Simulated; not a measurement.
These are the eigenvalues of the occupied orbitals of an atom or ion with whole-number occupations (hartree). Calculated with a radial shooting solver on a logarithmic mesh with Libxc functionals: scalar-relativistic Kohn-Sham, PBE, spin-polarised, spherical densities, point nucleus.

orbital  eigenvalue
1s down   -5634.141
1s up     -5634.141
2s up     -1181.481
2s down   -1181.478
2p up     -958.7105
2p down   -958.7075
3s up     -383.1924
3s down   -383.1131
3p up     -322.4802
3p down   -322.3913
3d up     -279.4510
3d down   -279.3818
4s up     -168.6810
4s down   -168.5705
4p up     -147.2684
4p down   -147.1708
4d up     -130.3151
4d down   -130.2164
4f up     -115.6458

Which element is it, and in what charge state? The configuration may be excited. Open shells, if any, are filled with parallel spins first.

Answer. Z = 102, nobelium, charge +55: No55+ in [Kr] 4d10 4f1. The list shows which subshells hold electrons but not how many an open one holds; the 1s level, -5634.1 hartree, gives Z - s = 106.2 by -(Z - s)^2/2, which with screening and relativity narrows Z to a few neighbours, and the depths of the outer levels then fix element, charge and occupations together.

Time and hardware: the run behind this took 0.26 s on one thread (processor not recorded).
